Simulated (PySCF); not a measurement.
**Optical rotation: `C[C@@H](N)[C@@H]1C=C1F`, C$_{5}$H$_{8}$FN**

Cartesian coordinates in Å; atom numbers follow the order of the lines, from 1:
```xyz
15

C    -0.8971   -0.9907    0.6887
C    -0.7539    0.0692   -0.3977
N    -1.4681    1.2694    0.0168
C     0.7173    0.3481   -0.7172
C     1.7926   -0.7285   -0.5819
C     1.7744    0.2053    0.3148
F     2.2897    0.7404    1.4060
H    -1.9494   -1.1463    0.9053
H    -0.4542   -1.9287    0.3652
H    -0.4002   -0.6667    1.6011
H    -1.2454   -0.2851   -1.3134
H    -1.0596    1.6382    0.8700
H    -1.4000    1.9886   -0.6950
H     0.8432    1.1085   -1.4900
H     2.2063   -1.6137   -0.9946
```

Theory: TDDFT BHandHLYP/aug-cc-pVDZ circular dichroism and optical rotation, one conformer, gas phase (PySCF). Geometry: GFN2-xTB.

The molecule is flexible and this is one conformer; a measurement averages over conformers.

Stereocentres: C2 R, C4 S.

Task: What is the specific rotation at 633, 589.3, 546, 436, 405, 365, 355 nm?

Result: [α] in deg dm⁻¹ (g/mL)⁻¹:
```csv
λ (nm),origin-invariant length gauge,modified velocity gauge,length gauge (centre of mass),isotropic polarisability (au)
633,+217.8,+220.8,+217.1,67.3
589.3,+257.2,+260.7,+256.4,67.6
546,+308.5,+312.5,+307.5,67.8
436,+547.1,+553.3,+545.4,69.1
405,+671.6,+678.7,+669.5,69.6
365,+916.0,+924.5,+913.1,70.6
355,+1000.4,+1009.3,+997.3,70.9
```

Task: And for the mirror image at 589.3 nm?

Result: -257.2 deg dm⁻¹ (g/mL)⁻¹ (origin-invariant length gauge): the same size and the opposite sign.

Task: What is the molar rotation [Φ] = [α]·M/100 of the geometry above at 589.3 nm?

Result: With M = 101.12 g/mol, +260.1 deg cm² dmol⁻¹ (origin-invariant length gauge).

The first excitation lies at 5.92 eV (209 nm) with R = +6.1 × 10⁻⁴⁰ esu² cm² (velocity form).

Time and hardware: the PySCF run behind this (15 atoms in its input) needed 73 s on one thread of Arm Neoverse V1, with a peak memory of 0.91 GiB. The host was shared, so the time is rough.
